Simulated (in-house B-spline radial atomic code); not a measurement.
Spin-orbit splittings of orbital energies (j = l + 1/2 less j = l - 1/2) and ratios of mean radii (lower j over upper j) along the 34-electron series, configuration [Ar] 3d10 4s2 4p4. Computed with an all-electron radial atomic-structure program (B-spline basis): Dirac-Hartree-Fock, average of the configuration, finite nuclei.

| ion | Z | splitting of 2p (eV) | radius ratio of 2p | splitting of 3d (eV) | radius ratio of 3d | splitting of 3p (eV) | radius ratio of 3p |
| --- | --- | --- | --- | --- | --- | --- | --- |
| At51+ | 85 | 2610.15 | 0.84937 | 129.97 | 0.96884 | 617.98 | 0.90806 |
| Rn52+ | 86 | ? | ? | ? | ? | ? | ? |
| Fr53+ | 87 | ? | ? | ? | ? | ? | ? |
| Ra54+ | 88 | 3087.58 | 0.83674 | 153.28 | 0.96649 | 738.05 | 0.90034 |
| Ac55+ | 89 | 3262.9 | 0.83236 | 161.71 | 0.96568 | 782.32 | 0.89765 |
| Th56+ | 90 | 3446.83 | 0.82789 | 170.5 | 0.96487 | 828.86 | 0.8949 |

Problem. Fill in the row of Rn52+.

Solution. splitting of 2p (eV): 2761.57; radius ratio of 2p: 0.84525; splitting of 3d (eV): 137.41; radius ratio of 3d: 0.96807; splitting of 3p (eV): 655.97; radius ratio of 3p: 0.90554.

Problem. Fill in the row of Fr53+.

Solution. splitting of 2p (eV): 2920.62; radius ratio of 2p: 0.84104; splitting of 3d (eV): 145.18; radius ratio of 3d: 0.96728; splitting of 3p (eV): 695.97; radius ratio of 3p: 0.90297.

Problem. With what power of Z does the column «splitting of 3d (eV)» change over this range?

Solution. A fit of the logarithm of its size against log Z from Z = 85 to 90 has slope 4.75. An unscreened hydrogenic electron would give 4 at low Z; screening makes the apparent power larger near the neutral end, and relativity raises it again at high Z.

Run times: 6 timed runs behind this needed 0.48 to 1.1 s of wall time each (median 0.6 s), on one thread (processor not recorded).
